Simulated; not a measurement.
U3+, 89 electrons, occupied as [Rn] 5f3. Calculated with a radial shooting solver on a logarithmic mesh with Libxc functionals: Dirac Kohn-Sham, BLYP, spin-unpolarised, spherical densities, point nucleus; open shells fill j = l - 1/2 first.

Spin-orbit splittings of the eigenvalues, e(l+1/2) - e(l-1/2), with zeta = 2 splitting/(2l+1) and mean radii in bohr:

shell  occ.  splitting (eV)  zeta (eV)  <r> j=l-1/2  <r> j=l+1/2
2p        6            3831       2554      0.04575      0.05599
3p        6           882.7      588.5       0.1382       0.1566
3d       10           179.0      71.59       0.1351       0.1405
4p        6           230.1      153.4       0.3183       0.3549
4d       10           42.29      16.92       0.3517       0.3626
4f       14           11.01      3.147       0.3521       0.3575
5p        6           54.45      36.30       0.6949       0.7742
5d       10           8.056      3.222       0.8686       0.8969
5f        3          0.8667     0.2476        1.409        1.445
6p        6           9.138      6.092        1.635        1.853
6d        0          0.7931     0.3172        2.538        2.623
7p        0           1.788      1.192        3.762        4.120

The run behind this took 0.31 s on one thread (processor not recorded).
